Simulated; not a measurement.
# MP2, SCS-MP2 and SOS-MP2 from spin components

System: C$_{5}$H$_{4}$N, charge -1, singlet, at a GFN2-xTB geometry (a gas-phase anion, which may not be bound at this level). Level: MP2/def2-SV(P). Sums are taken with unrounded values, so a last digit can differ.

The program was given this input:
Input:
```yaml
crystal:
  periodic: [false, false, false]
  atoms:
    - {symbol: N, position_ang: [-0.01597523, -0.02962172, 1.38373483]}
    - {symbol: C, position_ang: [0.01557545, -0.06582818, -1.36989980]}
    - {symbol: C, position_ang: [-0.00521036, 1.10543325, 0.69612625]}
    - {symbol: C, position_ang: [-0.01054599, -1.15662589, 0.66382466]}
    - {symbol: C, position_ang: [0.00511221, -1.33380566, -0.73772362]}
    - {symbol: C, position_ang: [0.01077742, 1.14303371, -0.68694833]}
    - {symbol: H, position_ang: [0.02830252, -0.02508551, -2.46852276]}
    - {symbol: H, position_ang: [-0.00972220, 2.02524692, 1.29071120]}
    - {symbol: H, position_ang: [-0.02017221, -2.05150868, 1.30507188]}
    - {symbol: H, position_ang: [0.01916619, 2.10545597, -1.20567905]}
basis:
  gaussian:
    orbitals: def2-SV_P_.json
total_charge: -1
magnetization: {spin_polarized: false}
correlation: {method: mp2}
```
The basis file holds def2-SV(P) in the JSON format of the Basis Set Exchange.

It gave an SCF energy of -245.838555 Eh, a same-spin correlation energy of -0.213104 Eh and an opposite-spin one of -0.567347 Eh.

Q: Work out the MP2, SCS-MP2 (6/5 and 1/3) and SOS-MP2 (1.3 and 0) correlation and total energies.

A: MP2: -0.567347 + (-0.213104) = -0.780451 Eh, total -246.619006 Eh, as the program printed. SCS-MP2: 1.2 × (-0.567347) + (-0.213104)/3 = -0.751851 Eh, total -246.590406 Eh. SOS-MP2: 1.3 × (-0.567347) = -0.737551 Eh, total -246.576106 Eh. Opposite spins carry 73 % of the MP2 correlation; same-spin pairs are already kept apart by exchange.
